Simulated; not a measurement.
Harmonic frequencies (cm⁻¹) at PBE0-D4/def2-TZVP from the program: 77, 102, 112, 255, 281, 370, 434, 633, 808, 1548, 3562, 3670.

Each molecule was computed in one conformer, which needn't be the lowest.

Q: Which molecule is it?
A. `[CH3][In]([F])[Br]`
B. `[F][In]([Cl])[O][SiH3]`
C. `[NH2][In]([Cl])[Br]`
D. `[OH][In]([Cl])[Br]`

A: C.

Wall times of runs on species here: PBE0-D4/def2-TZVP vibrational analysis (4 runs), 42 s to 2.3 min each. They ran on 4 threads of AMD EPYC 9R45 or Arm Neoverse V2 (where recorded). Some shared hosts; development build.
